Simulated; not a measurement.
Values are calculated unless marked as measured or tabulated.
Correlation energies from several functionals, in hartree. Species: Ne3+ [He] 2s2 2p3; No+ [Rn] 5f14 7s1; Ge2+ [Ar] 3d10 4s2; Ne3+ [He] 2s2 2p3; Te4+ [Kr] 4d10 5s2. Code: a radial shooting solver on a logarithmic mesh with Libxc functionals. Model: non-relativistic Kohn-Sham, PBE, spin-polarised, spherical densities, point nucleus. Every spin shell is full or empty, so the densities are truly spherical. Functionals are evaluated on that one density, not self-consistently.

functional,Ne3+,No+,Ge2+,Ne3+,Te4+
PW92,-0.51019,-10.936,-2.7678,-0.51019,-4.7786
VWN5,-0.51313,-10.978,-2.7808,-0.51313,-4.7995
PZ,-0.50126,-10.949,-2.7642,-0.50126,-4.7778
Wigner,-0.28115,-5.4703,-1.6037,-0.28115,-2.5933
Chachiyo,-0.49350,-10.826,-2.7273,-0.49350,-4.7189
P86,-0.22237,-7.3738,-1.6563,-0.22237,-3.0005
OP (B88),-0.22966,-5.5457,-1.4266,-0.22966,-2.4460
TPSS,-0.20467,-6.5871,-1.4598,-0.20467,-2.6481
SCAN,-0.20124,-6.6614,-1.4709,-0.20124,-2.6398
r2SCAN,-0.20269,-6.6668,-1.4810,-0.20269,-2.6552
B95,-0.23409,-8.2478,-1.7616,-0.23409,-3.2656
Tao-Mo,-0.17266,-6.4748,-1.3911,-0.17266,-2.5598

Run times: 5 timed runs behind this took 0.15 to 0.53 s of wall time each (median 0.25 s), on one thread (processor not recorded).
